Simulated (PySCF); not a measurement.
PySCF input file for C4H10Si2, SMILES C=C[SiH2]/C=C/[SiH3], PBE/def2-TZVP. Geometry optimised at B3LYP-D3(BJ)/def2-SVP. The structure was generated by enumeration; whether it is a known compound was not checked. The values are those of a single conformer.

```python
import numpy as np
from pyscf import gto, scf, dft, lo
from pyscf.data import radii
from pyscf.prop.polarizability import rks as pol

mol = gto.M(
    atom='''
    C     3.61953499   -0.91297641   -0.09168031
    C     2.56138142   -0.31492015    0.47318006
    Si    1.29413553    0.68285605   -0.48194927
    C    -0.41240875   -0.09315587   -0.34200451
    C    -1.48115934    0.51584113    0.20809847
    Si   -3.17983332   -0.26695396    0.36674918
    H     3.81689908   -0.84122556   -1.16759536
    H     4.33914235   -1.50027489    0.49046577
    H     2.42132012   -0.42867377    1.55714671
    H     1.19476664    2.07389738    0.05391731
    H     1.73434397    0.72348297   -1.90945384
    H    -0.53524537   -1.11834457   -0.72308746
    H    -1.35508765    1.54010783    0.59058513
    H    -4.20547851    0.54425653   -0.35565800
    H    -3.59443368   -0.34232027    1.80017629
    H    -3.14054783   -1.64226718   -0.20925748
    ''',
    basis='def2-TZVP',
    charge=0,
    spin=0,
    max_memory=1600,
    verbose=4,
)
mf = dft.RKS(mol, xc='pbe').density_fit(auxbasis='def2-universal-jkfit')
mf.grids.level = 3
mf.conv_tol = 1e-10
mf.max_cycle = 100
mf.kernel()
mf.analyze()

# [left out here: the lines that compute and print the populations, bond orders and multipoles]
```

Program output:

```
[...]
MO #257 energy= 22.2572470861522   occ= 0
MO #258 energy= 22.2661132494724   occ= 0
 ** Mulliken pop on meta-lowdin orthogonal AOs  **
 ** Mulliken pop  **
pop of  0 C 1s            1.99985
pop of  0 C 2s            1.03426
pop of  0 C 3s            0.00351
pop of  0 C 4s            0.00050
pop of  0 C 5s            0.00005
pop of  0 C 2px           1.04802
pop of  0 C 2py           1.00610
pop of  0 C 2pz           1.10769
pop of  0 C 3px           0.00395
pop of  0 C 3py           0.00290
pop of  0 C 3pz           0.00389
pop of  0 C 4px           0.00099
pop of  0 C 4py           0.00080
pop of  0 C 4pz           0.00031
pop of  0 C 3dxy          0.00164
pop of  0 C 3dyz          0.00057
pop of  0 C 3dz^2         0.00115
pop of  0 C 3dxz          0.00091
pop of  0 C 3dx2-y2       0.00065
pop of  0 C 4dxy          0.00011
pop of  0 C 4dyz          0.00008
pop of  0 C 4dz^2         0.00020
pop of  0 C 4dxz          0.00022
pop of  0 C 4dx2-y2       0.00005
pop of  0 C 4f-3          0.00043
pop of  0 C 4f-2          0.00057
pop of  0 C 4f-1          0.00006
pop of  0 C 4f+0          0.00067
pop of  0 C 4f+1          0.00020
pop of  0 C 4f+2          0.00012
pop of  0 C 4f+3          0.00014
pop of  1 C 1s            1.99985
pop of  1 C 2s            1.06692
pop of  1 C 3s            0.00283
pop of  1 C 4s            0.00149
pop of  1 C 5s            0.00016
pop of  1 C 2px           1.08292
pop of  1 C 2py           1.04232
pop of  1 C 2pz           1.12222
pop of  1 C 3px           0.00296
pop of  1 C 3py           0.00266
pop of  1 C 3pz           0.00270
pop of  1 C 4px           0.00089
pop of  1 C 4py           0.00064
pop of  1 C 4pz           0.00044
pop of  1 C 3dxy          0.00174
pop of  1 C 3dyz          0.00072
pop of  1 C 3dz^2         0.00064
pop of  1 C 3dxz          0.00106
pop of  1 C 3dx2-y2       0.00058
pop of  1 C 4dxy          0.00027
pop of  1 C 4dyz          0.00013
pop of  1 C 4dz^2         0.00040
pop of  1 C 4dxz          0.00025
pop of  1 C 4dx2-y2       0.00022
pop of  1 C 4f-3          0.00055
pop of  1 C 4f-2          0.00062
pop of  1 C 4f-1          0.00009
pop of  1 C 4f+0          0.00074
pop of  1 C 4f+1          0.00013
pop of  1 C 4f+2          0.00015
pop of  1 C 4f+3          0.00022
pop of  2 Si 1s           1.99998
pop of  2 Si 2s           1.99955
pop of  2 Si 3s           1.05577
pop of  2 Si 4s           0.00341
pop of  2 Si 5s           0.00028
pop of  2 Si 2px          1.99979
pop of  2 Si 2py          1.99978
pop of  2 Si 2pz          1.99978
pop of  2 Si 3px          0.69886
pop of  2 Si 3py          0.79102
pop of  2 Si 3pz          0.81611
pop of  2 Si 4px          0.00687
pop of  2 Si 4py          0.00736
pop of  2 Si 4pz          0.00722
pop of  2 Si 5px          0.00122
pop of  2 Si 5py          0.00074
pop of  2 Si 5pz          0.00062
pop of  2 Si 6px          0.00013
pop of  2 Si 6py          0.00009
pop of  2 Si 6pz          0.00008
pop of  2 Si 3dxy         0.00433
pop of  2 Si 3dyz         0.00389
pop of  2 Si 3dz^2        0.00574
pop of  2 Si 3dxz         0.00536
pop of  2 Si 3dx2-y2      0.00653
pop of  2 Si 4dxy         0.00121
pop of  2 Si 4dyz         0.00075
pop of  2 Si 4dz^2        0.00221
pop of  2 Si 4dxz         0.00113
pop of  2 Si 4dx2-y2      0.00219
pop of  2 Si 4f-3         0.00072
pop of  2 Si 4f-2         0.00017
pop of  2 Si 4f-1         0.00008
pop of  2 Si 4f+0         0.00062
pop of  2 Si 4f+1         0.00052
pop of  2 Si 4f+2         0.00025
pop of  2 Si 4f+3         0.00016
pop of  3 C 1s            1.99986
pop of  3 C 2s            1.07397
pop of  3 C 3s            0.00246
pop of  3 C 4s            0.00167
pop of  3 C 5s            0.00018
pop of  3 C 2px           1.13179
pop of  3 C 2py           1.10033
pop of  3 C 2pz           0.98768
pop of  3 C 3px           0.00217
pop of  3 C 3py           0.00264
pop of  3 C 3pz           0.00306
pop of  3 C 4px           0.00116
pop of  3 C 4py           0.00043
pop of  3 C 4pz           0.00065
pop of  3 C 3dxy          0.00116
pop of  3 C 3dyz          0.00080
pop of  3 C 3dz^2         0.00134
pop of  3 C 3dxz          0.00063
pop of  3 C 3dx2-y2       0.00061
pop of  3 C 4dxy          0.00029
pop of  3 C 4dyz          0.00012
pop of  3 C 4dz^2         0.00013
pop of  3 C 4dxz          0.00022
pop of  3 C 4dx2-y2       0.00045
pop of  3 C 4f-3          0.00074
pop of  3 C 4f-2          0.00028
pop of  3 C 4f-1          0.00016
pop of  3 C 4f+0          0.00040
pop of  3 C 4f+1          0.00029
pop of  3 C 4f+2          0.00033
pop of  3 C 4f+3          0.00017
pop of  4 C 1s            1.99986
pop of  4 C 2s            1.06853
pop of  4 C 3s            0.00240
pop of  4 C 4s            0.00158
pop of  4 C 5s            0.00017
pop of  4 C 2px           1.12764
pop of  4 C 2py           1.10066
pop of  4 C 2pz           0.99265
pop of  4 C 3px           0.00221
pop of  4 C 3py           0.00265
pop of  4 C 3pz           0.00302
pop of  4 C 4px           0.00116
pop of  4 C 4py           0.00042
pop of  4 C 4pz           0.00062
pop of  4 C 3dxy          0.00107
pop of  4 C 3dyz          0.00084
pop of  4 C 3dz^2         0.00134
pop of  4 C 3dxz          0.00058
pop of  4 C 3dx2-y2       0.00061
pop of  4 C 4dxy          0.00028
pop of  4 C 4dyz          0.00012
pop of  4 C 4dz^2         0.00013
pop of  4 C 4dxz          0.00020
pop of  4 C 4dx2-y2       0.00046
pop of  4 C 4f-3          0.00072
pop of  4 C 4f-2          0.00029
pop of  4 C 4f-1          0.00016
pop of  4 C 4f+0          0.00041
pop of  4 C 4f+1          0.00030
pop of  4 C 4f+2          0.00033
pop of  4 C 4f+3          0.00017
pop of  5 Si 1s           1.99998
pop of  5 Si 2s           1.99955
pop of  5 Si 3s           1.09050
pop of  5 Si 4s           0.00368
pop of  5 Si 5s           0.00026
pop of  5 Si 2px          1.99978
pop of  5 Si 2py          1.99978
pop of  5 Si 2pz          1.99978
pop of  5 Si 3px          0.74670
pop of  5 Si 3py          0.82244
pop of  5 Si 3pz          0.85627
pop of  5 Si 4px          0.00786
pop of  5 Si 4py          0.00808
pop of  5 Si 4pz          0.00821
pop of  5 Si 5px          0.00096
pop of  5 Si 5py          0.00055
pop of  5 Si 5pz          0.00040
pop of  5 Si 6px          0.00011
pop of  5 Si 6py          0.00008
pop of  5 Si 6pz          0.00007
pop of  5 Si 3dxy         0.00442
pop of  5 Si 3dyz         0.00388
pop of  5 Si 3dz^2        0.00584
pop of  5 Si 3dxz         0.00502
pop of  5 Si 3dx2-y2      0.00455
pop of  5 Si 4dxy         0.00133
pop of  5 Si 4dyz         0.00078
pop of  5 Si 4dz^2        0.00138
pop of  5 Si 4dxz         0.00115
pop of  5 Si 4dx2-y2      0.00166
pop of  5 Si 4f-3         0.00072
pop of  5 Si 4f-2         0.00020
pop of  5 Si 4f-1         0.00002
pop of  5 Si 4f+0         0.00069
pop of  5 Si 4f+1         0.00037
pop of  5 Si 4f+2         0.00015
pop of  5 Si 4f+3         0.00011
pop of  6 H 1s            0.87257
pop of  6 H 2s            0.00457
pop of  6 H 3s            0.00265
pop of  6 H 2px           0.00012
pop of  6 H 2py           0.00016
pop of  6 H 2pz           0.00070
pop of  7 H 1s            0.86871
pop of  7 H 2s            0.00490
pop of  7 H 3s            0.00268
pop of  7 H 2px           0.00036
pop of  7 H 2py           0.00033
pop of  7 H 2pz           0.00025
pop of  8 H 1s            0.86669
pop of  8 H 2s            0.00459
pop of  8 H 3s            0.00256
pop of  8 H 2px           0.00009
pop of  8 H 2py           0.00015
pop of  8 H 2pz           0.00061
pop of  9 H 1s            1.08526
pop of  9 H 2s            0.00283
pop of  9 H 3s            0.00066
pop of  9 H 2px           0.00006
pop of  9 H 2py           0.00270
pop of  9 H 2pz           0.00049
pop of  10 H 1s           1.08382
pop of  10 H 2s           0.00283
pop of  10 H 3s           0.00066
pop of  10 H 2px          0.00029
pop of  10 H 2py          0.00003
pop of  10 H 2pz          0.00290
pop of  11 H 1s           0.87277
pop of  11 H 2s           0.00441
pop of  11 H 3s           0.00262
pop of  11 H 2px          0.00008
pop of  11 H 2py          0.00060
pop of  11 H 2pz          0.00023
pop of  12 H 1s           0.87210
pop of  12 H 2s           0.00438
pop of  12 H 3s           0.00261
pop of  12 H 2px          0.00008
pop of  12 H 2py          0.00060
pop of  12 H 2pz          0.00023
pop of  13 H 1s           1.07111
pop of  13 H 2s           0.00313
pop of  13 H 3s           0.00065
pop of  13 H 2px          0.00149
pop of  13 H 2py          0.00106
pop of  13 H 2pz          0.00079
pop of  14 H 1s           1.07157
pop of  14 H 2s           0.00310
pop of  14 H 3s           0.00065
pop of  14 H 2px          0.00026
pop of  14 H 2py          0.00002
pop of  14 H 2pz          0.00306
pop of  15 H 1s           1.07289
pop of  15 H 2s           0.00286
pop of  15 H 3s           0.00047
pop of  15 H 2px          0.00003
pop of  15 H 2py          0.00270
pop of  15 H 2pz          0.00048
 [note: PySCF takes these on meta-Lowdin orbitals]
 ** Mulliken atomic charges  **
charge of    0C =     -0.22060
charge of    1C =     -0.33754
charge of    2Si =      0.57546
charge of    3C =     -0.31620
charge of    4C =     -0.31157
charge of    5Si =      0.42269
charge of    6H =      0.11923
charge of    7H =      0.12278
charge of    8H =      0.12530
charge of    9H =     -0.09199
charge of   10H =     -0.09054
charge of   11H =      0.11929
charge of   12H =      0.12000
charge of   13H =     -0.07823
charge of   14H =     -0.07865
charge of   15H =     -0.07943
Dipole moment(X, Y, Z, Debye):  0.63353, -0.36978,  0.27280
Mulliken charges [-0.2371 -0.1839  0.2151 -0.1948 -0.1778  0.1488  0.1215  0.1194  0.1099
 -0.0326 -0.0333  0.1104  0.1124 -0.0245 -0.0252 -0.0284] spin [0. 0. 0. 0. 0. 0. 0. 0. 0. 0. 0. 0. 0. 0. 0. 0.]
lowdin charges [-0.2097 -0.3062  0.3087 -0.2805 -0.3086  0.2508  0.1237  0.1217  0.1412
 -0.0189 -0.0181  0.1416  0.141  -0.0295 -0.0297 -0.0277] spin [0. 0. 0. 0. 0. 0. 0. 0. 0. 0. 0. 0. 0. 0. 0. 0.]
meta_lowdin charges [-0.2206 -0.3375  0.5755 -0.3162 -0.3116  0.4227  0.1192  0.1228  0.1253
 -0.092  -0.0905  0.1193  0.12   -0.0782 -0.0787 -0.0794] spin [0. 0. 0. 0. 0. 0. 0. 0. 0. 0. 0. 0. 0. 0. 0. 0.]
IAO charges [-0.2772 -0.4189  0.7305 -0.3951 -0.3921  0.5605  0.1476  0.1515  0.155
 -0.1192 -0.1177  0.1482  0.1488 -0.1069 -0.1074 -0.1078] spin [0. 0. 0. 0. 0. 0. 0. 0. 0. 0. 0. 0. 0. 0. 0. 0.]
bond order C1-C2: Mayer 1.932, Wiberg (Lowdin) 2.218
bond order C1-Si3: Mayer 0.086, Wiberg (Lowdin) 0.273
bond order C2-Si3: Mayer 0.998, Wiberg (Lowdin) 1.126
bond order Si3-C4: Mayer 0.989, Wiberg (Lowdin) 1.113
bond order Si3-C5: Mayer 0.087, Wiberg (Lowdin) 0.258
bond order C4-C5: Mayer 1.866, Wiberg (Lowdin) 2.100
bond order C4-Si6: Mayer 0.091, Wiberg (Lowdin) 0.267
bond order C5-Si6: Mayer 0.999, Wiberg (Lowdin) 1.178
bond order C1-H7: Mayer 0.945, Wiberg (Lowdin) 0.889
bond order C2-H7: Mayer 0.003, Wiberg (Lowdin) 0.113
bond order C1-H8: Mayer 0.940, Wiberg (Lowdin) 0.892
bond order C2-H8: Mayer 0.013, Wiberg (Lowdin) 0.117
bond order C1-H9: Mayer 0.006, Wiberg (Lowdin) 0.118
bond order C2-H9: Mayer 0.920, Wiberg (Lowdin) 0.836
bond order Si3-H10: Mayer 0.931, Wiberg (Lowdin) 0.897
bond order Si3-H11: Mayer 0.929, Wiberg (Lowdin) 0.897
bond order C4-H12: Mayer 0.918, Wiberg (Lowdin) 0.831
bond order C5-H12: Mayer -0.006, Wiberg (Lowdin) 0.112
bond order C4-H13: Mayer -0.005, Wiberg (Lowdin) 0.112
bond order C5-H13: Mayer 0.917, Wiberg (Lowdin) 0.831
bond order Si6-H14: Mayer 0.936, Wiberg (Lowdin) 0.947
bond order Si6-H15: Mayer 0.937, Wiberg (Lowdin) 0.947
bond order Si6-H16: Mayer 0.945, Wiberg (Lowdin) 0.946
dipole / D [ 0.6335 -0.3698  0.2728] traceless quadrupole (Buckingham) / D A [[ 0.3942 -4.0244  0.3079]
 [-4.0244 -0.3855  1.2259]
 [ 0.3079  1.2259 -0.0086]]
ESP charges [-0.3889 -0.1498  0.2278 -0.2404 -0.1476  0.1351  0.1786  0.1711  0.1409
 -0.0642 -0.0485  0.1609  0.1401 -0.0378 -0.0394 -0.038 ]
Isotropic polarizability 110.981514898
Polarizability anisotropy 67.6584955303
 [note: both in bohr^3. This anisotropy is formed from the diagonal elements alone; it leaves out the off-diagonal ones (xy -11.33, xz -13.37, yz 1.45), so it depends on the axes and is below the true, rotationally invariant anisotropy]
```

The calculation finished and met its thresholds.
